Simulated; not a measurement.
Input (wB97X-V/def2-TZVPD):

Input:
```yaml
crystal:
  periodic: [false, false, false]
  atoms:
    - {symbol: Sn, position_ang: [0.00000000, -0.00000000, -0.00000000]}
    - {symbol: F, position_ang: [-1.55442281, -1.00239212, 0.08359758]}
    - {symbol: F, position_ang: [-0.03709134, 1.70788861, -0.71396746]}
    - {symbol: F, position_ang: [1.59151415, -0.70549649, 0.63036988]}
basis:
  gaussian:
    orbitals: def2-TZVPD
hamiltonian:
  xc: {name: wB97X-V}
total_charge: 1
output: {forces: true}
```

Output:

```
Functional definition: wB97X-V
integrals: 0.12 GiB planned
1055 factors; their error is unknown
integrals: 0.15 GiB planned
279 factors; integrals over basis functions are off by at most 1.6e-5 eV
mean field: 0.99 GiB planned
mean field evaluation 1: about -13960.2151 eV, gradient 9.9e1 eV
mean field evaluation 2: about -13946.8201 eV, gradient 1.4e2 eV
mean field evaluation 4: about -13974.2311 eV, gradient 1.4e0 eV
mean field evaluation 8: about -13974.2945 eV, gradient 1.5e-2 eV
mean field evaluation 16: about -13974.2945 eV, gradient 1.6e-5 eV
mean field -13974.29452564 eV, -513.5458517002 hartree, gradient 1.6e-5 eV, S^2 0.000000; 0 other end points of the search recorded, 0 dependent functions left out
the calculation of the forces begins
reference -13974.29452288 eV, -513.5458515988 hartree; 24, 24 occupied and 152, 152 virtual orbitals, 1055 factors
Total energy: -13974.29452288 eV, -513.5458515988 hartree
Atom 0 at     0.000000    -0.000000    -0.000000 Å, force    -0.000067    -0.000043     0.000004 eV/Å
Atom 1 at    -1.554423    -1.002392     0.083598 Å, force     0.403592     0.260262    -0.021705 eV/Å
Atom 2 at    -0.037091     1.707889    -0.713967 Å, force     0.009701    -0.443471     0.185404 eV/Å
Atom 3 at     1.591514    -0.705496     0.630370 Å, force    -0.413226     0.183252    -0.163702 eV/Å
Dipole moment:     0.000001     0.000001    -0.000000 e Å
```

It need not be the lowest isomer of its formula.
